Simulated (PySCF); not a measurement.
Al(F)3(SH2) (AlF3H2S), SMILES S.[F][Al]([F])[F] (of its parts, which are bonded in the computed structure), neutral, multiplicity 1. Atoms are numbered in the order given.

```xyz
7

Al     0.6660    -0.0291     0.0000
F      1.2426     1.5271     0.0000
F      0.7418    -0.8957     1.4203
F      0.7418    -0.8957    -1.4203
S     -1.8294     0.2553     0.0000
H     -1.9615    -0.6644    -0.9869
H     -1.9615    -0.6644     0.9869
```
Charge 0, spin multiplicity 1.

Geometry: B3LYP-D3(BJ)/def2-SVP.

The numbers are results of r2SCAN/def2-TZVP (PySCF), not measurements.

The molecule is in vacuum.

- total energy: -941.59562 hartree
- point group: Cs
- highest occupied level: -8.83 eV
- lowest empty level: -1.87 eV
- orbital gap: 6.97 eV
- dipole moment: 4.67 D
- quadrupole, principal values (traceless, Buckingham form, about the centre of nuclear charge): -5.74, -3.36, 9.10 D·Å
- mean static polarisability: 39.6 bohr³ (5.87 Å³)
- polarisability, principal values: 36.7, 37.7, 44.5 bohr³
